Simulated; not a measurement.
Gas-phase electronic energies from the program, PBE0-D4/def2-TZVP geometries. CBS: MP2 limit from def2 TZ/QZ plus the TZ coupled-cluster correction, frozen cores. DFT in def2-TZVPP. HSE06 is defined as in plane-wave codes. Elements past krypton have def2 core potentials. For Ge, Y outer-core shells are correlated without core-valence functions, which leaves a few kJ/mol of doubt a bond. Scalar relativity is left out up to krypton. One conformer a species, not always the lowest.

Reaction (redistribution): `[CH3][Ge]([OH])([OH])[F]` + `[CH3][Y]([CH3])[CH3]` → `[CH3][Ge]([CH3])([OH])[F]` + `[CH3][Y]([CH3])[OH]`

`[CH3][Ge]([OH])([OH])[F]`:

Cartesian coordinates in Å:
```
C -0.470 -0.975 -1.061
Ge 0.112 0.149 0.377
O 1.862 0.105 0.486
O -0.409 1.833 0.294
F -0.556 -0.411 1.885
H -0.026 -1.964 -0.949
H -0.153 -0.544 -2.011
H -1.556 -1.060 -1.047
H 2.219 0.817 1.023
H -1.022 2.050 1.002
```

`[CH3][Y]([CH3])[CH3]`:

Cartesian coordinates in Å:
```
C -1.342 1.363 1.148
Y -0.562 -0.133 -0.474
C 1.200 0.794 -1.705
C 0.053 -2.178 0.482
H -2.385 1.682 1.001
H -0.741 2.282 1.169
H -1.293 0.928 2.155
H 0.986 0.912 -2.778
H 2.105 0.176 -1.639
H 1.468 1.792 -1.334
H -0.547 -3.034 0.140
H -0.041 -2.156 1.576
H 1.100 -2.428 0.259
```

`[CH3][Ge]([CH3])([OH])[F]`:

```xyz
12

C    -0.643   -1.382   -0.781
Ge   -0.215    0.375   -0.090
C     0.917    0.512    1.463
O     0.511    1.417   -1.325
F    -1.759    1.098    0.305
H    -1.124   -1.982   -0.007
H     0.263   -1.889   -1.113
H    -1.329   -1.291   -1.624
H     0.476   -0.027    2.302
H     1.028    1.563    1.731
H     1.903    0.096    1.249
H    -0.030    1.508   -2.112
```

`[CH3][Y]([CH3])[OH]`:

Z-matrix (Å, degrees):
```
C
Y 1 2.359
H 1 1.097 2 115.7
H 1 1.100 2 109.3 3 119.7
H 1 1.100 2 112.7 3 -123.3
C 2 2.359 1 110.4 3 -171.8
O 2 2.004 1 115.4 3 -39.2
H 6 1.098 2 115.3 1 -159.4
H 6 1.099 2 110.6 1 80.8
H 6 1.099 2 111.9 1 -37.1
H 7 0.953 2 170.7 1 -65.8
```

| level | ΔE (eV) |
| --- | --- |
| PBE-D4 | -1.51 |
| HSE06-D4 | -1.51 |
| r2SCAN0 | -1.51 |
| RPA@PBE/def2-TZVPP | -1.52 |
| MP2/def2-SVP | -1.79 |
| HF/def2-TZVPP | -1.51 |
| SCS-MP2/def2-TZVPP | -1.58 |
| CCSD/def2-TZVPP | -1.55 |

**Question.** What does CCSD(T)/CBS give? (Estimate.)

**Answer.** The program gave: -1.58 eV. The listed levels differ from it by 0.07, 0.07, 0.07, 0.06, -0.21, 0.07, 0.00, 0.03 eV.

**Question.** What do rigid-rotor, harmonic-oscillator terms from PBE0-D4/def2-TZVP frequencies (298.15 K, 1 bar) make of the CCSD(T)/CBS value? (Estimate.)

**Answer.** The calculation gave: ΔZPE = +0.05 eV, ΔH = -1.53 eV, ΔS = 15 J/(mol·K), ΔG = -1.58 eV. Modes under 50 cm⁻¹ make the entropy rough.

Largest T1 diagnostic among the species: 0.013.

Leaving LDA and LC-ωPBE aside and taking each functional with its dispersion term where it has one, the values, not all of them listed here, spread over 0.11 eV, from CAM-B3LYP-D4 to B97M-V. In def2-TZVPP, CCSD(T) changes the Hartree–Fock value by −0.03 eV (the triples alone add +0.00 eV) and MP2 by −0.08 eV. At CCSD(T), def2-SVP lies −0.19 eV from the extrapolated value and def2-TZVPP +0.03 eV.

Wall-clock times of runs on species here (10 to 13 atoms): LC-wPBE/def2-TZVPP single point (4 runs), 1.6 to 4.3 s each on 2 to 4 threads; PBE-D4/def2-TZVPP single point (4 runs), 1.4 to 3.7 s each on 2 to 4 threads; B3LYP-D4/def2-TZVPP single point (4 runs), 2.8 to 9.5 s each on 2 to 4 threads; CCSD(T)/def2-SVP single point (4 runs), 3.9 to 7 s each on 2 to 4 threads, plus one NVIDIA H100 GPU for one of the runs; PBE0-D4/def2-TZVP relaxation (4 runs), 25 to 84 s each on 2 to 4 threads, plus one NVIDIA H100 GPU for one of the runs; PBE0-D4/def2-TZVP vibrational analysis (4 runs), 91 s to 2.1 min each on 2 to 4 threads, plus one NVIDIA H100 GPU for one of the runs. They ran on various AMD EPYC, Arm Neoverse and Intel Xeon processors. The hosts and some GPUs were shared with other jobs. The program was a development build.
